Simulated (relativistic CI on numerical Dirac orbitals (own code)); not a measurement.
**Inner-shell lines of Zr XVI**

These numbers are calculated, not measured: Dirac-Coulomb-Breit CI, separate exchange-only KLI orbitals for each configuration, model QED (radiative potential, 1s self-energy scaled to tabulated hydrogen-like ionisation energies), unscaled Slater integrals (own radial code, finite nucleus).

Configurations in the expansion (outside the closed core 1s2 2p6 3s2 3p6): 2s²3d⁷, 2s3d⁷4p. Levels of other configurations are missing.

The table holds the strongest lines. The upper levels have an inner-shell vacancy. Auger decay, open to those above the ionisation limit, is not computed, and radiative decays to configurations outside the model are missing too. Absolute energies can be off by a few tenths of a per cent, and with unscaled integrals term splittings come out 10 to 25 % too wide, so close lines can change order. LS names give the leading component, which can be well under half, for lower levels too. Brackets number the levels in order of energy.

```
 E (eV)                  Upper               Lower   A (s⁻¹)  gA (s⁻¹)
2645.98   2s3d⁷4p ⁴I°13/2 [70]  2s²3d⁷ ²H11/2 [10]  2.57e+12  3.60e+13
2646.18   2s3d⁷4p ⁴H°11/2 [56]    2s²3d⁷ ²G9/2 [6]  2.39e+12  2.87e+13
2647.71    2s3d⁷4p ⁴F°7/2 [41]    2s²3d⁷ ⁴F7/2 [2]  4.17e+12  3.33e+13
2647.73    2s3d⁷4p ⁴G°9/2 [42]    2s²3d⁷ ⁴F7/2 [2]  3.71e+12  3.71e+13
2647.90    2s3d⁷4p ⁴G°7/2 [45]    2s²3d⁷ ⁴F5/2 [3]  4.12e+12  3.30e+13
2647.97    2s3d⁷4p ⁴F°9/2 [36]    2s²3d⁷ ⁴F9/2 [1]  3.96e+12  3.96e+13
2648.00   2s3d⁷4p ⁶G°11/2 [37]    2s²3d⁷ ⁴F9/2 [1]  2.72e+12  3.26e+13
2648.72    2s3d⁷4p ⁴D°7/2 [40]    2s²3d⁷ ⁴F9/2 [1]  5.10e+12  4.08e+13
2649.72  2s3d⁷4p ²I°11/2 [126]   2s²3d⁷ ²H9/2 [13]  3.05e+12  3.67e+13
2650.28   2s3d⁷4p ²H°9/2 [103]    2s²3d⁷ ²G7/2 [9]  2.77e+12  2.77e+13
2650.41   2s3d⁷4p ⁴H°11/2 [89]    2s²3d⁷ ²G9/2 [6]  2.79e+12  3.35e+13
2650.82   2s3d⁷4p ²F°7/2 [218]   2s²3d⁷ ²D5/2 [19]  3.34e+12  2.67e+13
2650.82  2s3d⁷4p ⁴I°13/2 [115]  2s²3d⁷ ²H11/2 [10]  2.21e+12  3.09e+13
2651.09  2s3d⁷4p ⁴H°13/2 [117]  2s²3d⁷ ²H11/2 [10]  1.94e+12  2.71e+13
2651.89  2s3d⁷4p ²I°11/2 [145]   2s²3d⁷ ²H9/2 [13]  2.25e+12  2.70e+13
2651.96   2s3d⁷4p ²F°5/2 [220]   2s²3d⁷ ²D3/2 [18]  4.90e+12  2.94e+13
2652.52   2s3d⁷4p ²H°9/2 [153]   2s²3d⁷ ²H9/2 [13]  3.01e+12  3.01e+13
2652.68   2s3d⁷4p ²F°7/2 [193]   2s²3d⁷ ²F7/2 [17]  5.90e+12  4.72e+13
2653.16  2s3d⁷4p ²H°11/2 [139]  2s²3d⁷ ²H11/2 [10]  6.27e+12  7.53e+13
2660.73  2s3d⁷4p ⁴G°11/2 [118]    2s²3d⁷ ⁴F9/2 [1]  2.44e+12  2.92e+13
```

Cost: the run behind this took 0.3 s of wall time on one thread (processor not recorded).
